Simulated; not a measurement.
Values are calculated unless marked as measured or tabulated.
Question: Numerical settings for neutral mendelevium, [Rn] 5f13 7s2. Level of theory: scalar-relativistic Kohn-Sham, PBE, spin-polarised, spherical densities, finite nucleus; open shells are filled with parallel spins first (spin-orbit coupling, left out, can overturn this in heavy ions); Fermi nuclear charge, rms radius 5.89 fm (estimated from 0.836 A^(1/3) + 0.57 fm) (a radial shooting solver on a logarithmic mesh with Libxc functionals). The defaults (mesh step 0.008 in ln r, mesh end at 40 bohr or more with all orbitals vanishing there, Anderson mixing 0.5 over 9 steps, residual threshold near 1e-9 with the energy settled to 1e-9 hartree or 1e-11 of itself, here a cap of 67 iterations) give E = -35608.416 hartree and 7s at -4.055 eV in 16 iterations. Run on one thread of a shared host, so times are rough (Intel(R) Xeon(R) Platinum 8559C): 0.37 s of CPU time, 0.37 s wall, 16 iterations on 2440 mesh points. One setting is changed at a time: mesh step in ln r 0.03; mesh step in ln r 0.005; mesh step in ln r 0.12; mesh end (bohr) 20; mesh end (bohr) 2; residual threshold 0.1; residual threshold 0.01; mixing 0.2; linear mixing, mixing 0.5; linear mixing, mixing 1; mixing history 3; iteration cap 5. Which runs fail to converge, and which converge to a wrong energy?

Answer: Not converged within the cap: mesh step in ln r 0.12; mixing 0.2; linear mixing, mixing 1; iteration cap 5. Settled on a wrong energy, with an occupied level pushed above zero by the early mesh end: mesh end (bohr) 2 (+23.1 hartree). Apart from these: no run marked as converged misses the energy by more than 1 mhartree.
